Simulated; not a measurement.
Program: an electronic-structure code.

Input file:

```yaml
crystal:
  periodic: [false, false, false]
  atoms:
    - { symbol: B, position_ang: [1.171711, -2.169941, -0.47689] }
    - { symbol: Si, position_ang: [0.625013, -0.628783, 0.713883] }
    - { symbol: C, position_ang: [-0.751771, 0.413696, -0.175183] }
    - { symbol: O, position_ang: [-0.401721, 0.56813, -1.56816] }
    - { symbol: C, position_ang: [-0.840322, 1.833283, 0.388636] }
    - { symbol: F, position_ang: [-0.896541, 1.76879, 1.794218] }
    - { symbol: H, position_ang: [0.811346, -2.274018, -1.639052] }
    - { symbol: H, position_ang: [1.911258, -3.044418, -0.067598] }
    - { symbol: H, position_ang: [0.248013, -1.103381, 2.100352] }
    - { symbol: H, position_ang: [1.853136, 0.255353, 0.830112] }
    - { symbol: H, position_ang: [-1.743271, -0.087822, -0.054653] }
    - { symbol: H, position_ang: [-0.316617, -0.334813, -1.933374] }
    - { symbol: H, position_ang: [0.063196, 2.406636, 0.087014] }
    - { symbol: H, position_ang: [1.321711, -2.069941, -0.47689] }
basis:
  gaussian: { orbitals: cc-pVDZ }
hamiltonian:
  xc: revpbe
  dispersion: d4
neb:
  order_check: false
  images: 7
  f_tol: 0.05
  max_iterations: 8
  max_displacement: 0.5
  optimiser: fire
  final_atoms:
    - { symbol: B, position_ang: [0.9044224, -2.46574125, -0.19316339] }
    - { symbol: Si, position_ang: [1.31406777, -0.65400171, 0.60531504] }
    - { symbol: C, position_ang: [-0.14372298, 0.50771352, 0.18564389] }
    - { symbol: O, position_ang: [-0.3929212, 0.74295986, -1.17959458] }
    - { symbol: C, position_ang: [-1.01286579, 1.00776864, 1.09078397] }
    - { symbol: F, position_ang: [-2.3690131, 2.53280482, -1.33714285] }
    - { symbol: H, position_ang: [0.50299861, -2.51120422, -1.34107881] }
    - { symbol: H, position_ang: [1.02346159, -3.512791, 0.4107898] }
    - { symbol: H, position_ang: [1.56558906, -0.58951212, 2.08959093] }
    - { symbol: H, position_ang: [2.53119985, -0.10525035, -0.12767646] }
    - { symbol: H, position_ang: [-1.64878642, 1.91697221, -1.42394605] }
    - { symbol: H, position_ang: [0.44590616, 0.67156804, -1.67534423] }
    - { symbol: H, position_ang: [-1.8497112, 1.6456603, 0.7670439] }
    - { symbol: H, position_ang: [-0.88342376, 0.78395326, 2.15757783] }
  initial_path: idpp
```

Command:

```bash
$ dft run input.yaml --threads 2 --pin off --max-ram 3072MiB --backend cpu --events-out ev --progress --plain --runs-dir out
```

What happens when this is run, and what is wrong with the input?

The last atom was typed 0.18 Å from the first. The program accepted the input, but its numbers aren't properties of this system. It did not converge within its limit.

```
WARN: NEB end point (image 0): max|allowed force component| = 1.384e3 eV/Å (the criterion of neb.relax_end_points is 1.000e-2). That is over neb.f_tol: it is no minimum, so the barrier can be far off. Relax it first
NEB end point (image 8): max|allowed force component| = 1.735e-2 eV/Å (the criterion of neb.relax_end_points is 1.000e-2)
NEB iter   1: max|band force component| = 4.364e1 eV/Å  barrier→ = 0.0000 eV  barrier← = 201.6142 eV  Δτ_max = 0.5000 Å  (1046 SCF iters)
NEB iter   2: max|band force component| = 4.848e0 eV/Å  barrier→ = 0.0000 eV  barrier← = 201.6142 eV  Δτ_max = 0.0741 Å  (428 SCF iters)
NEB iter   3: max|band force component| = 4.425e0 eV/Å  barrier→ = 0.0000 eV  barrier← = 201.6142 eV  Δτ_max = 0.1422 Å  (395 SCF iters)
NEB iter   4: max|band force component| = 5.440e0 eV/Å  barrier→ = 0.0000 eV  barrier← = 201.6142 eV  Δτ_max = 0.1084 Å  (380 SCF iters)
NEB iter   5: max|band force component| = 3.326e0 eV/Å  barrier→ = 0.0000 eV  barrier← = 201.6142 eV  Δτ_max = 0.0552 Å  (347 SCF iters)
NEB iter   6: max|band force component| = 3.347e0 eV/Å  barrier→ = 0.0000 eV  barrier← = 201.6142 eV  Δτ_max = 0.1164 Å  (353 SCF iters)
NEB iter   7: max|band force component| = 4.783e0 eV/Å  barrier→ = 0.0000 eV  barrier← = 201.6142 eV  Δτ_max = 0.0962 Å  (307 SCF iters)
NEB iter   8: max|band force component| = 2.420e0 eV/Å  barrier→ = 0.0000 eV  barrier← = 201.6142 eV  Δτ_max = 0.0460 Å  (237 SCF iters)
Error: NEB band did not converge after 8 iterations: max|band force component| = 2.42e0 eV/Å (threshold 5.0e-2); raise `neb.max_iterations` in a new run, which can start from the last band evaluated (`neb.initial_path`, with `crystal.atoms` and `neb.final_atoms` set to its first and last images), …
```

Cost: the revPBE-D4/cc-pVDZ path search behind this (14 atoms in its input) lasted 73 s of wall time on 2 threads of AMD EPYC 9R45 (Zen 5), with a peak memory of 0.33 GiB. The host was shared, so the time is rough. The program was a development build.
